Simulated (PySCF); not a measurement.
H4OSeSi, singlet, geometry from GFN2-xTB; PySCF with CASSCF(2,3)/STO-3G.

Starting point, a job that works:

PySCF was given this input:
```python
from pyscf import gto, scf, mcscf
import numpy

mol = gto.M(
    atom='''
Si   -1.209995    0.038463    0.399665
O    -1.321160    1.603523    0.783923
Se    0.895030   -0.435051   -0.405152
H    -1.412861   -0.616342    1.676132
H    -2.079052   -0.350267   -0.700422
H    -1.034586    2.307887    0.206894
H     1.604695    0.083790    0.725891
''',
    basis='sto-3g',
    charge=0,
    spin=0,
    verbose=4,
)

mf = scf.RHF(mol)
mf.kernel()
mc = mcscf.CASSCF(mf, 3, 2)
mc.fix_spin_(ss=0.0)
mc.kernel()
occ = numpy.linalg.eigvalsh(mc.fcisolver.make_rdm1(mc.ci, mc.ncas, mc.nelecas))[::-1]
ss = mc.fcisolver.spin_square(mc.ci, mc.ncas, mc.nelecas)[0]
print('natural occupations', occ.round(4), ' <S^2>', round(ss, 4))
```

It converges to -2735.37409 Eh.

Edit:
```diff
 mf.kernel()
-mc = mcscf.CASSCF(mf, 3, 2)
+mc = mcscf.CASSCF(mf, 3, 3)
 mc.fix_spin_(ss=0.0)
```

Question: What does the program do after this edit?

Answer: The active electrons leave an odd number for the core. The run stops with an error: `AssertionError`.

Edit:
```diff
 mf.kernel()
-mc = mcscf.CASSCF(mf, 3, 2)
+mc = mcscf.CASSCF(mf, 2, 3)
 mc.fix_spin_(ss=0.0)
```

Question: What happens when this is run?

Answer: The numbers of orbitals and electrons are swapped; PySCF takes orbitals first. The run stops with an error: `AssertionError`.
